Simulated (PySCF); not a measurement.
C₃H₉ClSi, SMILES [SiH3]C[C@H](C)Cl. Heavy atoms are numbered as in [CH3:1][C@H:2]([Cl:3])[CH2:4][SiH3:5]. Hydrogens are named by the atom that carries them.

The structure is a stationary point at B3LYP-D3(BJ)/def2-SVP. The structure was generated by enumeration; whether it is a known compound was not checked. The values are those of a single conformer.

The numbers are results of M06-2X/def2-TZVP in PySCF, not measurements.

ESP charges are fitted to the potential on shells at 1.4 to 2.0 van der Waals radii. Atomic charges (e), one atom of each kind:

| atom | IAO | meta-Löwdin | Mulliken | ESP fit | Löwdin |
|---|---|---|---|---|---|
| C1 (CH3) | -0.41 | -0.33 | -0.42 | -0.51 | -0.32 |
| C2 (CH) | -0.05 | 0.00 | -0.06 | (withheld) | -0.50 |
| Cl3 | -0.16 | -0.18 | -0.17 | (withheld) | 0.24 |
| C4 (CH2) | -0.54 | -0.44 | -0.44 | -0.37 | -0.42 |
| Si5 (SiH3) | 0.64 | 0.50 | 0.18 | 0.30 | 0.27 |
| H on C1 | 0.14 | 0.11 | 0.15 | 0.15 | 0.13 |
| H on C2 | 0.15 | 0.12 | 0.17 | (withheld) | 0.14 |
| H on C4 | 0.15 | 0.12 | 0.17 | 0.15 | 0.15 |
| H on Si5 | -0.13 | -0.10 | -0.02 | (withheld) | -0.04 |

Task: Fill in the missing entries. (An estimate is asked for; the answer gives what the named calculation found.)

Result: 
- C2 (CH), ESP fit: 0.17
- Cl3, ESP fit: -0.23
- H on C2, ESP fit: 0.11
- H on Si5, ESP fit: -0.08

Computed Mayer and Wiberg (Löwdin basis) orders of the bonds:
```json
[
 {"bond": "C1–C2", "Mayer": "0.95", "Wiberg": "1.29"},
 {"bond": "C2–Cl3", "Mayer": "1.06", "Wiberg": "1.47"},
 {"bond": "C2–C4", "Mayer": "0.95", "Wiberg": "1.27"},
 {"bond": "C4–Si5", "Mayer": "0.95", "Wiberg": "1.14"}
]
```
